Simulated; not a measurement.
Reactions of CH$_{5}$ClSSi (`S[SiH2]CCl`).

Program: an electronic-structure code. Geometries: PBE0-D4/def2-TZVP. ΔE: electronic, gas phase. CCSD(T)/CBS adds triple-zeta CCSD(T) − MP2 to the extrapolated MP2 energy (def2 sets, frozen cores). This one scheme is used for every species. DFT in def2-TZVPP. def2 core potentials past Kr. For Ge, Sn outer-core shells are correlated without core-valence functions, which leaves a few kJ/mol of doubt a bond. Scalar relativity is left out up to krypton. Each species was taken in one conformer, which may not be the lowest.

```tsv
reaction	r2SCAN-D4 (eV)	PBE-D4 (eV)	MP2/CBS(def2) (eV)	ωB97X-V (eV)
`S[SiH2]CCl` + H₂S → `S[SiH2]S` + `CCl`	-0.68	-0.67	-0.68	-0.65
`S[SiH2]CCl` + H₂O → `O[SiH2]CCl` + H₂S	-0.35	-0.24	-0.30	-0.38
`S[SiH2]CCl` + `F[CH2][GeH3]` → `ClC[SiH2][GeH3]` + `FCS`	0.54	0.46	0.63	0.55
`S[SiH2]CCl` + `BN(C)[SiH2]N` → `BN(C)[SiH2]S` + `N[SiH2]CCl`	0.11	0.11	0.09	0.09
`S[SiH2]CCl` + `C=C[O][AlH2]` → `[AlH2][O][SiH2]S` + `C=CCCl`	-1.60	-1.45	-1.77	-1.61
`S[SiH2]CCl` + `O[SiH2]OCF` → `O[SiH2]O[SiH2]S` + `FCCCl`	-1.52	-1.40	-1.63	-1.51
`S[SiH2]CCl` + `O[SiH2][SiH2]O[SiH3]` → `O[SiH](S)CCl` + `[SiH3]O[SiH2][SiH3]`	-0.32	-0.29	-0.30	-0.30
`S[SiH2]CCl` + `FC1([SiH2]Cl)BC1` → `FC1([SiH2]S)BC1` + `ClC[SiH2]Cl`	0.01	0.02	0.01	0.01
`S[SiH2]CCl` + `[CH3][SnH3]` → `[CH3][SnH2][SiH2]S` + `CCl`	-0.34	-0.40	-0.37	-0.30
`S[SiH2]CCl` + HCl → `S[SiH2]Cl` + `CCl`	-1.09	-1.03	-1.10	-1.08
```

Task: Give the CCSD(T)/CBS values in the same order. (Best estimate.)

Result: the program gave: -0.65, -0.33, 0.58, 0.09, -1.71, -1.58, -0.30, 0.01, -0.36, -1.05 eV.

Largest T1 diagnostic: 0.013, for `C=C[O][AlH2]`.

Wall times of runs on species here (2 to 14 atoms): PBE-D4/def2-TZVPP single point (28 runs), 0.2 to 5.5 s each; r2SCAN-D4/def2-TZVPP single point (28 runs), 0.45 to 9.5 s each; PBE0-D4/def2-TZVP relaxation (28 runs), 0.6 s to 3.7 min each; PBE0-D4/def2-TZVP vibrational analysis (20 runs), 0.8 s to 5.7 min each. They ran on 2 to 4 threads of various AMD EPYC, Arm Neoverse and Intel Xeon processors (where recorded). Some hosts were shared, so the times are rough. The program was a development build.
